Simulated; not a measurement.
`BB[SiH2]F` and `BB(C)[SiH2]F` differ in one atom or group.

PBE0-D4/def2-TZVP geometries, multiplicity 1. Each molecule was computed in one conformer, which needn't be the lowest.

```csv
property,`BB[SiH2]F`
HOMO energy (PBE0/def2-TZVPP) / eV,-8.19
size of the dipole moment (ωB97M-V/def2-TZVPP) / D,1.46
HOMO energy (B3LYP/def2-TZVPP) / eV,-8.00
size of the dipole moment (B3LYP/def2-TZVPP) / D,1.48
LUMO energy (PBE0/def2-TZVPP) / eV,-2.38
HOMO energy (ωB97M-V/def2-TZVPP) / eV,-10.35
```

(1) Give the same properties after the change, and the shifts. (An estimate is asked.)

Results:

(1) Computed: 
```
                                          property  `BB(C)[SiH2]F`  shift
                HOMO energy (PBE0/def2-TZVPP) / eV           -7.51   0.68
size of the dipole moment (ωB97M-V/def2-TZVPP) / D            2.29   0.83
               HOMO energy (B3LYP/def2-TZVPP) / eV           -7.35   0.65
  size of the dipole moment (B3LYP/def2-TZVPP) / D            2.31   0.83
                LUMO energy (PBE0/def2-TZVPP) / eV           -1.80   0.58
             HOMO energy (ωB97M-V/def2-TZVPP) / eV           -9.65   0.70
```

With PBE0 the HOMO rises by 0.68 eV and the LUMO rises by 0.58 eV, so the gap narrows by about 0.10 eV. PBE moves the HOMO by 0.63 eV and ωB97M-V by 0.70 eV. Dipoles are sizes alone; their direction can turn.

B3LYP here is the variant with VWN-RPA as its local correlation; programs differ in this.

Positive LUMOs are unbound, so they and the gaps depend on the basis.

Wall-clock times of runs on species here (9 to 12 atoms): PBE0-D4/def2-TZVPP single point (2 runs), 2.7 to 3.3 s each on 2 to 4 threads; B97M-V/def2-TZVPP single point, 12 s on 2 threads; PBE0-D4/def2-TZVP relaxation (2 runs), 35 to 37 s each on 2 to 4 threads; PBE0-D4/def2-TZVP vibrational analysis, 1.8 min on 2 threads. The processor was Arm Neoverse V1. The hosts were shared with other jobs. The program was a development build.
